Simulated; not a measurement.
Which isomer of BGeH3O2 gives these data?

These gas-phase data were calculated for one isomer of BGeH3O2 at PBE-D3(BJ)/def2-SVP (harmonic, unscaled wavenumbers; equilibrium rotational constants with average atomic masses):

```
rotational constants            : 42.86, 1.785, 1.714 GHz
all wavenumbers above 1500 cm⁻¹ : 3687, 2543, 1813
dipole moment                   : 1.65 D (PBE0/def2-TZVPD)
```

Candidates:

(1) `OB[O][GeH]`, a singlet
(2) `O=B[O][GeH3]`, a singlet

Q: Which structure fits?

A: Candidate (1). The band at 3687 cm⁻¹ lies where the O–H stretch is expected; (2) has no mode between 3300 and 4000 cm⁻¹.

The same quantities for all candidates:

```
     rotational constants (GHz)  wavenumbers above 1500 cm⁻¹  dipole (D)  E above the lowest, PBE-D3(BJ)/def2-SVP (kcal/mol)
(1)         42.86, 1.785, 1.714             3687, 2543, 1813        1.65                                                 5.4
(2)         30.39, 1.875, 1.808       2147, 2123, 2108, 2060        5.38                                                 0.0
```

Harmonic stretches to hydrogen usually lie a few per cent above observed fundamentals. Each candidate is one conformer. Programs: an electronic-structure code.

Run times: 6 timed runs behind this (inputs of 7 atoms) took 3.6 to 23 s of wall time each (median 17 s), on 2 threads of Intel Xeon Platinum 8488C (Sapphire Rapids). Launch command: `dft run input.yaml --threads 2 --pin off --max-ram 4350MiB --events-out events.jsonl --progress --plain --runs-dir runs`. The hosts were shared with other jobs. The program was a development build.
